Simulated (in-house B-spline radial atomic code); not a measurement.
Inner levels of seaborgium as electrons are removed. A shift is the extra binding of the orbital against the neutral atom ([Rn] 5f14 6d4 7s2). The density at the nucleus is averaged over the nuclear charge. Computed with a radial B-spline atomic code at the basis-set limit: Dirac-Hartree-Fock, average of the configuration, finite nuclei.

```
  ion  configuration  shift of 3d3/2 (eV)  shift of 4d5/2 (eV)  shift of 5p3/2 (eV)  radius of 3d3/2 (bohr)  radius of 4d5/2 (bohr)  radius of 5p3/2 (bohr)  Σ<r²> (bohr²)  change of density at nucleus (bohr⁻³)
Sg31+  [Xe] 4f14 5d7               911.81               880.22               803.31                 0.11223                 0.28967                  0.5606         8.3425                                -4755.6
Sg32+  [Xe] 4f14 5d6               961.25               925.92               841.18                 0.11221                 0.28938                 0.55786         7.8899                                  -3631
Sg33+  [Xe] 4f14 5d5                    ?                    ?                    ?                       ?                       ?                       ?              ?                                      ?
Sg34+  [Xe] 4f14 5d4                    ?                    ?                    ?                       ?                       ?                       ?              ?                                      ?
Sg35+  [Xe] 4f14 5d3              1113.58              1066.19               956.88                 0.11215                 0.28846                 0.54979          6.598                                  -76.7
Sg36+  [Xe] 4f14 5d2               1165.7              1113.98               996.14                 0.11213                 0.28814                 0.54715         6.1881                                 1168.2
```

Fill in the row of Sg33+.

shift of 3d3/2 (eV): 1011.35; shift of 4d5/2 (eV): 972.15; shift of 5p3/2 (eV): 879.39; radius of 3d3/2 (bohr): 0.11219; radius of 4d5/2 (bohr): 0.28908; radius of 5p3/2 (bohr): 0.55514; Σ<r²> (bohr²): 7.4486; change of density at nucleus (bohr⁻³): -2476.2.

Fill in the row of Sg34+.

shift of 3d3/2 (eV): 1062.13; shift of 4d5/2 (eV): 1018.91; shift of 5p3/2 (eV): 917.96; radius of 3d3/2 (bohr): 0.11217; radius of 4d5/2 (bohr): 0.28878; radius of 5p3/2 (bohr): 0.55245; Σ<r²> (bohr²): 7.0181; change of density at nucleus (bohr⁻³): -1291.6.

Timing: 7 timed runs behind this took 1 to 2.9 s of wall time each (median 1.2 s), on one thread (processor not recorded).
